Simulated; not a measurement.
Nudged elastic band run: Sc18H2C

Input:

```yaml
crystal:
  lattice:
    - [6.62, 0.0, 0.0]
    - [4.965, 8.599632, 0.0]
    - [0.0, 0.0, 17.27614]
  atoms:
    - { symbol: Sc, position: [0.0, 0.0, 0.0578833] }
    - { symbol: Sc, position: [0.5, 0.0, 0.0578833] }
    - { symbol: Sc, position: [0.0, 0.3333333, 0.0578833] }
    - { symbol: Sc, position: [0.5, 0.3333333, 0.0578833] }
    - { symbol: Sc, position: [0.0, 0.6666667, 0.0578833] }
    - { symbol: Sc, position: [0.5, 0.6666667, 0.0578833] }
    - { symbol: Sc, position: [-0.16735716, 0.22368167, 0.20184969] }
    - { symbol: Sc, position: [0.33355515, 0.22203532, 0.20237491] }
    - { symbol: Sc, position: [-0.16745665, 0.55528917, 0.20350777] }
    - { symbol: Sc, position: [0.33233779, 0.55611364, 0.19762933] }
    - { symbol: Sc, position: [-0.16511307, 0.88825788, 0.20256364] }
    - { symbol: Sc, position: [0.33441619, 0.88782834, 0.2030107] }
    - { symbol: Sc, position: [-0.00280696, 0.0065583, 0.34538004] }
    - { symbol: Sc, position: [0.50208363, -0.0014286, 0.34673023] }
    - { symbol: Sc, position: [0.00725991, 0.33044856, 0.34524579] }
    - { symbol: Sc, position: [0.49144757, 0.3417724, 0.34802747] }
    - { symbol: Sc, position: [0.00936894, 0.66014893, 0.3487329] }
    - { symbol: Sc, position: [0.49201775, 0.66256264, 0.34990499] }
    - { symbol: C, position: [0.30822271, 0.54014536, 0.42630798] }
    - { symbol: H, position: [0.18087468, 0.63167712, 0.46636328] }
    - { symbol: H, position: [0.44837174, 0.45568815, 0.4657385] }
basis:
  ecutwfc: 420.0
kpoints:
  mp_grid: { grid: [3, 2, 1] }
hamiltonian:
  xc: pbe
  dispersion: d3bj
scf:
  occupations: { method: fermi_dirac, width: 0.15 }
  lower_state_search: "off"
neb:
  images: 5
  f_tol: 0.05
  initial_path: linear
  max_iterations: 25
  optimiser: fire
  spring: 2.0
  constraints: [{ sites: [0, 1, 2, 3, 4, 5] }]
  final_atoms:
    - { symbol: Sc, position: [0.0, 0.0, 0.0578833] }
    - { symbol: Sc, position: [0.5, 0.0, 0.0578833] }
    - { symbol: Sc, position: [0.0, 0.3333333, 0.0578833] }
    - { symbol: Sc, position: [0.5, 0.3333333, 0.0578833] }
    - { symbol: Sc, position: [0.0, 0.6666667, 0.0578833] }
    - { symbol: Sc, position: [0.5, 0.6666667, 0.0578833] }
    - { symbol: Sc, position: [-0.1676622, 0.2227803, 0.19762933] }
    - { symbol: Sc, position: [0.33254336, 0.22195583, 0.20350777] }
    - { symbol: Sc, position: [-0.1655838, 0.554495, 0.2030107] }
    - { symbol: Sc, position: [0.33488694, 0.55492454, 0.20256364] }
    - { symbol: Sc, position: [-0.16644484, 0.88870198, 0.20237491] }
    - { symbol: Sc, position: [0.33264285, 0.89034833, 0.20184969] }
    - { symbol: Sc, position: [-0.00855242, 0.00843906, 0.34802747] }
    - { symbol: Sc, position: [0.50725992, -0.00288478, 0.34524579] }
    - { symbol: Sc, position: [-0.00798224, 0.3292293, 0.34990499] }
    - { symbol: Sc, position: [0.50936895, 0.32681559, 0.3487329] }
    - { symbol: Sc, position: [0.00208364, 0.66523806, 0.34673023] }
    - { symbol: Sc, position: [0.49719305, 0.67322496, 0.34538004] }
    - { symbol: C, position: [0.80822272, 0.20681202, 0.42630798] }
    - { symbol: H, position: [0.68087469, 0.29834378, 0.46636328] }
    - { symbol: H, position: [0.94837175, 0.12235481, 0.4657385] }
  order_check: true
```

Launched with:

```bash
$ dft run input.yaml --threads 4 --pin off --max-ram 10240MiB --backend cpu --events-out ev --progress --plain --runs-dir out
```

Output, in part (warnings, iteration lines):

```
NEB end point (image 0): max|allowed force component| = 2.270e-2 eV/Å (the criterion of neb.relax_end_points is 1.000e-2)
NEB end point (image 6): max|allowed force component| = 2.270e-2 eV/Å (the criterion of neb.relax_end_points is 1.000e-2)
NEB iter   1: max|band force component| = 1.949e1 eV/Å  barrier→ = 6.0781 eV  barrier← = 6.0781 eV  Δτ_max = 0.2000 Å  (63 SCF iters)
NEB iter   2: max|band force component| = 3.176e0 eV/Å  barrier→ = 2.3188 eV  barrier← = 2.3188 eV  Δτ_max = 0.0596 Å  (44 SCF iters)
NEB iter   3: max|band force component| = 1.909e0 eV/Å  barrier→ = 1.9119 eV  barrier← = 1.9119 eV  Δτ_max = 0.0825 Å  (38 SCF iters)
NEB iter   4: max|band force component| = 1.384e0 eV/Å  barrier→ = 1.7248 eV  barrier← = 1.7248 eV  Δτ_max = 0.0221 Å  (40 SCF iters)
NEB iter   5: max|band force component| = 8.724e-1 eV/Å  barrier→ = 1.6417 eV  barrier← = 1.6417 eV  Δτ_max = 0.0320 Å  (34 SCF iters)
NEB iter   6: max|band force component| = 1.178e0 eV/Å  barrier→ = 1.5641 eV  barrier← = 1.5641 eV  Δτ_max = 0.0409 Å  (38 SCF iters)
NEB iter   7: max|band force component| = 1.443e0 eV/Å  barrier→ = 1.4729 eV  barrier← = 1.4729 eV  Δτ_max = 0.0527 Å  (38 SCF iters)
NEB iter   8: max|band force component| = 7.804e-1 eV/Å  barrier→ = 1.3210 eV  barrier← = 1.3210 eV  Δτ_max = 0.0692 Å  (38 SCF iters)
NEB iter   9: max|band force component| = 8.441e-1 eV/Å  barrier→ = 1.2031 eV  barrier← = 1.2031 eV  Δτ_max = 0.0723 Å  (38 SCF iters)
NEB iter  10: max|band force component| = 1.095e0 eV/Å  barrier→ = 1.0835 eV  barrier← = 1.0835 eV  Δτ_max = 0.0888 Å  (38 SCF iters)
NEB iter  11: max|band force component| = 8.897e-1 eV/Å  barrier→ = 0.8962 eV  barrier← = 0.8962 eV  Δτ_max = 0.0181 Å  (38 SCF iters)
NEB iter  12: max|band force component| = 6.141e-1 eV/Å  barrier→ = 0.8582 eV  barrier← = 0.8582 eV  Δτ_max = 0.0251 Å  (33 SCF iters)
NEB iter  13: max|band force component| = 8.192e-1 eV/Å  barrier→ = 0.7879 eV  barrier← = 0.7879 eV  Δτ_max = 0.0380 Å  (34 SCF iters)
NEB iter  14: max|band force component| = 6.188e-1 eV/Å  barrier→ = 0.6957 eV  barrier← = 0.6957 eV  Δτ_max = 0.0502 Å  (36 SCF iters)
NEB iter  15: max|band force component| = 5.526e-1 eV/Å  barrier→ = 0.6004 eV  barrier← = 0.6004 eV  Δτ_max = 0.0554 Å  (37 SCF iters)
NEB iter  16: max|band force component| = 5.177e-1 eV/Å  barrier→ = 0.5654 eV  barrier← = 0.5654 eV  Δτ_max = 0.0569 Å  (36 SCF iters)
NEB iter  17: max|band force component| = 6.284e-1 eV/Å  barrier→ = 0.5295 eV  barrier← = 0.5295 eV  Δτ_max = 0.0123 Å  (36 SCF iters)
NEB iter  18: max|band force component| = 5.032e-1 eV/Å  barrier→ = 0.5175 eV  barrier← = 0.5175 eV  Δτ_max = 0.0199 Å  (29 SCF iters)
NEB iter  19: max|band force component| = 4.943e-1 eV/Å  barrier→ = 0.5068 eV  barrier← = 0.5068 eV  CI = image 2  Δτ_max = 0.0272 Å  (31 SCF iters)
NEB iter  20: max|band force component| = 4.785e-1 eV/Å  barrier→ = 0.4870 eV  barrier← = 0.4870 eV  CI = image 2  Δτ_max = 0.0362 Å  (33 SCF iters)
NEB iter  21: max|band force component| = 5.507e-1 eV/Å  barrier→ = 0.4691 eV  barrier← = 0.4691 eV  CI = image 2  Δτ_max = 0.0447 Å  (33 SCF iters)
NEB iter  22: max|band force component| = 5.311e-1 eV/Å  barrier→ = 0.4477 eV  barrier← = 0.4477 eV  CI = image 2  Δτ_max = 0.0537 Å  (33 SCF iters)
NEB iter  23: max|band force component| = 4.585e-1 eV/Å  barrier→ = 0.4214 eV  barrier← = 0.4214 eV  CI = image 2  Δτ_max = 0.0676 Å  (33 SCF iters)
NEB iter  24: max|band force component| = 4.325e-1 eV/Å  barrier→ = 0.3870 eV  barrier← = 0.3870 eV  CI = image 2  Δτ_max = 0.0844 Å  (33 SCF iters)
NEB iter  25: max|band force component| = 4.259e-1 eV/Å  barrier→ = 0.3462 eV  barrier← = 0.3462 eV  CI = image 2  Δτ_max = 0.1031 Å  (35 SCF iters)
Error: NEB band did not converge after 25 iterations: max|band force component| = 4.26e-1 eV/Å (threshold 5.0e-2); raise `neb.max_iterations` in a new run, which can start from the last band evaluated (`neb.initial_path`, with `crystal.atoms` and `neb.final_atoms` set to its first and last images), …
```

The run ended unconverged. The band didn't meet its force threshold, so its energies are provisional: the largest band force was still 0.43 eV/Å, and over the last iterations the top moved between 0.35 and 0.42 eV. Limits of this set-up: coarse k mesh, thin slab, slab without dipole correction.

Final band (atoms are numbered from 1 in the order of the input):

| image | path coordinate (Å) | energy (eV) | Sc16–H21 (Å) | Sc17–C19 (Å) | Sc17–H20 (Å) |
| --- | --- | --- | --- | --- | --- |
| 0 | 0.00 | 0.00 | 2.27 | 2.18 | 2.28 |
| 1 | 1.18 | 0.16 | 2.09 | 2.37 | 2.68 |
| 2 | 2.49 | 0.35 | 2.14 | 3.27 | 3.47 |
| 3 | 3.71 | 0.27 | 2.67 | 4.06 | 3.49 |
| 4 | 4.98 | 0.33 | 3.19 | 4.42 | 3.74 |
| 5 | 6.24 | 0.16 | 3.23 | 4.90 | 4.13 |
| 6 | 7.41 | 0.00 | 3.28 | 5.06 | 4.62 |

Time of the run: 44 min on 4 threads of Arm Neoverse V1, with other jobs on the host, peak memory 5 GiB.
